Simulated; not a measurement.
`[CH3][Al]([F])[GeH3]` + CH₃OH → `C[O][Al]([CH3])[F]` + GeH₄  (cleavage of the Al–Ge bond)

Program: an electronic-structure code. Geometries: PBE0-D4/def2-TZVP. ΔE: electronic, gas phase. CBS: MP2 limit from def2 TZ/QZ plus the TZ coupled-cluster correction, frozen cores. This one scheme is used for every species. For Ge outer-core shells are correlated without core-valence functions, which leaves a few kJ/mol of doubt a bond. Scalar relativity is left out up to krypton. Each species was taken in one conformer, which may not be the lowest.

```json
{"species": "`[CH3][Al]([F])[GeH3]`", "HF/def2-QZVPP energy (Eh)": "-2458.29700"}
{"species": "CH₃OH", "HF/def2-QZVPP energy (Eh)": "-115.10098"}
{"species": "`C[O][Al]([CH3])[F]`", "HF/def2-QZVPP energy (Eh)": "-495.72537"}
{"species": "GeH₄", "HF/def2-QZVPP energy (Eh)": "-2077.72178"}
```

Problem. Work out ΔE.

Solution. ΔE = (-495.72537) + (-2077.72178) − (-2458.29700) − (-115.10098) = -0.04917 Eh = -129.1 kJ/mol. CCSD(T)/CBS gives -110.6 kJ/mol.

Largest T1 diagnostic among the species: 0.012.

At CCSD(T), def2-SVP lies −12.5 kJ/mol from the extrapolated value and def2-TZVPP −3.7 kJ/mol. Leaving LDA and LC-ωPBE aside and taking each functional with its dispersion term where it has one, the values, not all of them listed here, spread over 25.4 kJ/mol, from CAM-B3LYP-D4 to PBE-D4. LDA lies −6.1 kJ/mol from PBE without D4. From BLYP to BHLYP (50 % exact exchange), in def2-TZVPP and without D4, ΔE moves by −9.3 kJ/mol.

Wall-clock times of runs on species here (5 to 11 atoms): PBE-D4/def2-TZVPP single point (4 runs), 0.8 to 1.8 s each; PBE0-D4/def2-TZVP vibrational analysis (4 runs), 17 s to 1.7 min each. They ran on 2 to 4 threads of Arm Neoverse V2 (where recorded). Some hosts were shared, so the times are rough. The program was a development build.
